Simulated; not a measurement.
Gas-phase electronic energies from the program, PBE0-D4/def2-TZVP geometries. CCSD(T)/CBS is the MP2 limit (def2-TZVPP, def2-QZVPP) plus CCSD(T) − MP2 in def2-TZVPP, frozen cores. Functionals use def2-TZVPP. B3LYP here is the variant with VWN-RPA as its local correlation; programs differ in this. def2 core potentials past Kr. For In, Se outer-core shells are correlated without core-valence functions, which leaves a few kJ/mol of doubt a bond. Scalar relativity is left out up to krypton. One conformer a species, not always the lowest.

Reaction (formal exchange of groups at the Se–In bond): `[Cl][InH][SeH]` + `C#CSC` → `CSC#C[SeH]` + `[Cl][InH2]`

Task: Is it downhill or uphill in electronic energy at CCSD(T)/CBS, and by how much? (Estimate.)

Result: Computed: Uphill: ΔE = +1.58 eV.

Task: What do these levels give: LDA (SPW92), PBE-D4, BHLYP-D4, revPBE, BLYP, B3LYP, CCSD/def2-SVP, CCSD(T)/def2-SVP, HF/def2-QZVPP, MP2/def2-QZVPP, SCS-MP2/def2-QZVPP, HF/CBS(def2)? (An estimate is asked.)

Result: the program gave: LDA (SPW92) 1.30, PBE-D4 1.36, BHLYP-D4 1.54, revPBE 1.36, BLYP 1.40, B3LYP 1.45, CCSD/def2-SVP 1.54, CCSD(T)/def2-SVP 1.51, HF/def2-QZVPP 1.62, MP2/def2-QZVPP 1.55, SCS-MP2/def2-QZVPP 1.53, HF/CBS(def2) 1.62 eV.

Task: What do rigid-rotor, harmonic-oscillator terms from PBE0-D4/def2-TZVP frequencies (298.15 K, 1 bar) make of the CCSD(T)/CBS value? (Estimate.)

Result: The calculation gave: ΔZPE = -0.09 eV, ΔH = +1.50 eV, ΔS = -7 J/(mol·K), ΔG = +1.52 eV.

Largest T1 diagnostic among the species: 0.014.

From r2SCAN to r2SCAN0 (25 % exact exchange), in def2-TZVPP and without D4, ΔE moves by +0.05 eV. Leaving LDA and LC-ωPBE aside and taking each functional with its dispersion term where it has one, the values, not all of them listed here, spread over 0.23 eV, from B97M-V to BHLYP-D4. LDA lies −0.06 eV from PBE without D4. In def2-TZVPP, CCSD(T) changes the Hartree–Fock value by −0.15 eV (the triples alone add −0.02 eV) and MP2 changes it by −0.13 eV.

Wall times of runs on species here (4 to 9 atoms): LC-wPBE/def2-TZVPP single point (3 runs), 0.8 to 2.7 s each; PBE0-D4/def2-TZVPP single point (4 runs), 0.8 to 4.3 s each; BHLYP-D4/def2-TZVPP single point (4 runs), 0.85 to 4.6 s each; B97M-V/def2-TZVPP single point (4 runs), 2.2 to 12 s each; PBE0-D4/def2-TZVP relaxation (4 runs), 4 to 37 s each; PBE0-D4/def2-TZVP vibrational analysis (4 runs), 5.5 s to 2.4 min each. They ran on 2 to 4 threads of Arm Neoverse V1 (where recorded). Some hosts were shared, and the program was a development build.
